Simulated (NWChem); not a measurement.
# Ga₂N₂H₈; SMILES of its parts [GaH2][NH2].[NH2][GaH2]

```xyz
12

Ga     0.0000    -1.4898     0.0000
Ga     0.0000     1.4898     0.0000
N      1.3912     0.0000     0.0000
H      2.0070     0.0000    -0.8234
H      2.0070     0.0000     0.8234
H      0.0000    -2.2059     1.4069
H      0.0000    -2.2059    -1.4069
N     -1.3912     0.0000     0.0000
H     -2.0070     0.0000    -0.8234
H     -2.0070     0.0000     0.8234
H      0.0000     2.2059     1.4069
H      0.0000     2.2059    -1.4069
```
Atoms are numbered in this order, from 1.

Results from NWChem. Structure relaxed at the PBE-D3(BJ)/def2-SVP level.

For level TPSS/def2-SVP:

```yaml
orbital gap (eV): 6.08
```

Estimate the same quantities for level TPSS/def2-SVPD.

The orbital gap (eV) comes out as 5.93.
